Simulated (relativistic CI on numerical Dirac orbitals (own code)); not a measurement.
# Inner-shell lines of Db71+

Method of calculation: Dirac-Coulomb-Breit CI, orbitals from a KLI potential per configuration, QED by a radiative potential, unscaled Slater integrals (own radial code, finite nucleus).

Configurations in the expansion (outside the closed core 1s2 2s2 3s2 3p6 3d10): 2p⁶4s²4p⁴, 2p⁵4s²4p⁴4d, 2p⁵4s²4p⁴5s, 2p⁵4s²4p⁴5d, 2p⁶4s4p⁵, 2p⁵4s4p⁵4d, 2p⁵4s4p⁵5d. Levels of other configurations are missing.

The table holds the strongest lines. The upper levels have an inner-shell vacancy. Auger decay, open to those above the ionisation limit, is not computed, and radiative decays to configurations outside the model are missing too. Absolute energies can be off by a few tenths of a per cent, so close lines can change order. LS names give the leading component, which can be well under half, for lower levels too. Brackets number the levels in order of energy.

```tsv
λ (Å)	Upper	Lower	A (s⁻¹)	gA (s⁻¹)
0.537671	2p⁵4s²4p⁴4d ³D°3 [36]	2p⁶4s²4p⁴ ³P2 [1]	2.31e+15	1.62e+16
0.537523	2p⁵4s4p⁵4d ³D2 [149]	2p⁶4s4p⁵ ¹P°1 [6]	1.40e+15	7.00e+15
0.537513	2p⁵4s4p⁵4d ³D3 [139]	2p⁶4s4p⁵ ³P°2 [5]	2.45e+15	1.71e+16
0.537436	2p⁵4s²4p⁴4d ³P°2 [40]	2p⁶4s²4p⁴ ³P2 [1]	1.30e+15	6.50e+15
0.537431	2p⁵4s²4p⁴4d ³D°2 [89]	2p⁶4s²4p⁴ ³P1 [3]	2.46e+15	1.23e+16
0.537384	2p⁵4s²4p⁴4d ¹F°3 [94]	2p⁶4s²4p⁴ ¹D2 [4]	2.64e+15	1.84e+16
0.537373	2p⁵4s²4p⁴4d ¹P°1 [47]	2p⁶4s²4p⁴ ¹S0 [2]	1.52e+15	4.55e+15
0.537273	2p⁵4s4p⁵4d ³P2 [143]	2p⁶4s4p⁵ ³P°2 [5]	2.43e+15	1.21e+16
0.537261	2p⁵4s4p⁵4d ³D2 [153]	2p⁶4s4p⁵ ¹P°1 [6]	1.11e+15	5.57e+15
0.537254	2p⁵4s²4p⁴4d ³S°1 [93]	2p⁶4s²4p⁴ ³P1 [3]	2.18e+15	6.55e+15
0.537234	2p⁵4s²4p⁴4d ¹D°2 [96]	2p⁶4s²4p⁴ ¹D2 [4]	1.97e+15	9.87e+15
0.537177	2p⁵4s²4p⁴4d ¹P°1 [45]	2p⁶4s²4p⁴ ³P2 [1]	1.53e+15	4.59e+15
0.537038	2p⁵4s²4p⁴4d ³P°2 [46]	2p⁶4s²4p⁴ ³P2 [1]	9.94e+14	4.97e+15
0.49592	2p⁵4s²4p⁴5d ³D°3 [235]	2p⁶4s²4p⁴ ³P2 [1]	6.91e+14	4.84e+15
0.495879	2p⁵4s²4p⁴5d ³P°2 [236]	2p⁶4s²4p⁴ ³P2 [1]	1.04e+15	5.21e+15
0.495855	2p⁵4s²4p⁴5d ³P°1 [237]	2p⁶4s²4p⁴ ³P2 [1]	1.25e+15	3.74e+15
0.495563	2p⁵4s4p⁵5d ³D3 [356]	2p⁶4s4p⁵ ³P°2 [5]	5.80e+14	4.06e+15
0.49554	2p⁵4s4p⁵5d ³P2 [357]	2p⁶4s4p⁵ ³P°2 [5]	8.47e+14	4.24e+15
0.495434	2p⁵4s²4p⁴5d ¹F°3 [310]	2p⁶4s²4p⁴ ¹D2 [4]	8.39e+14	5.87e+15
0.495423	2p⁵4s²4p⁴5d ¹D°2 [311]	2p⁶4s²4p⁴ ¹D2 [4]	9.01e+14	4.50e+15
0.407414	2p⁵4s²4p⁴4d ³P°1 [413]	2p⁶4s²4p⁴ ³P2 [1]	1.85e+15	5.55e+15
0.407409	2p⁵4s²4p⁴4d ³P°2 [414]	2p⁶4s²4p⁴ ³P2 [1]	1.91e+15	9.57e+15
0.407401	2p⁵4s4p⁵4d ⁵P1 [463]	2p⁶4s4p⁵ ³P°2 [5]	1.74e+15	5.23e+15
0.407375	2p⁵4s²4p⁴4d ³D°1 [417]	2p⁶4s²4p⁴ ¹S0 [2]	2.07e+15	6.22e+15
0.407369	2p⁵4s²4p⁴4d ³D°3 [415]	2p⁶4s²4p⁴ ³P2 [1]	2.17e+15	1.52e+16
0.407313	2p⁵4s4p⁵4d ³P2 [466]	2p⁶4s4p⁵ ³P°2 [5]	2.02e+15	1.01e+16
0.407309	2p⁵4s4p⁵4d ³F2 [472]	2p⁶4s4p⁵ ¹P°1 [6]	2.15e+15	1.08e+16
0.407306	2p⁵4s²4p⁴4d ³P°1 [435]	2p⁶4s²4p⁴ ³P1 [3]	1.61e+15	4.82e+15
0.407294	2p⁵4s4p⁵4d ³D1 [473]	2p⁶4s4p⁵ ¹P°1 [6]	2.12e+15	6.37e+15
0.407285	2p⁵4s²4p⁴4d ³G°3 [437]	2p⁶4s²4p⁴ ¹D2 [4]	2.09e+15	1.46e+16
0.407279	2p⁵4s4p⁵4d ³D3 [467]	2p⁶4s4p⁵ ³P°2 [5]	2.16e+15	1.51e+16
0.407241	2p⁵4s²4p⁴4d ³D°2 [436]	2p⁶4s²4p⁴ ³P1 [3]	1.42e+15	7.10e+15
0.407092	2p⁵4s²4p⁴4d ³P°1 [438]	2p⁶4s²4p⁴ ¹D2 [4]	1.42e+15	4.26e+15
0.407055	2p⁵4s²4p⁴4d ³P°2 [440]	2p⁶4s²4p⁴ ¹D2 [4]	1.40e+15	6.99e+15
0.406959	2p⁵4s²4p⁴4d ³P°2 [440]	2p⁶4s²4p⁴ ³P1 [3]	7.59e+14	3.80e+15
```

Run time: the calculation behind this took 1.6 s on one thread (processor not recorded).
